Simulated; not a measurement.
All-electron atom: the thallium ion Tl2+ in [Xe] 4f14 5d8 6s1 5f2 (not the ground configuration). All-electron calculation, scalar-relativistic Kohn-Sham, RPBE, spin-polarised, spherical densities, finite nucleus; open shells are filled with parallel spins first (spin-orbit coupling, left out, can overturn this in heavy ions); Fermi nuclear charge, rms radius 5.4759 fm. Program: a radial shooting solver on a logarithmic mesh with Libxc functionals.

X-ray form factor f0, the Fourier transform of the density (f0(0) = 79):

sin(theta)/lambda (1/angstrom)  f0 (electrons)
0.05                                    77.781
0.1                                     75.013
0.15                                    71.749
0.2                                     68.244
0.25                                    64.592
0.3                                     60.944
0.4                                     54.151
0.5                                     48.335
0.6                                     43.450
0.8                                     35.697
1                                       29.627
1.25                                    23.749
1.5                                     19.610
2                                       15.058

The calculation behind this took 0.26 s on one thread (processor not recorded).
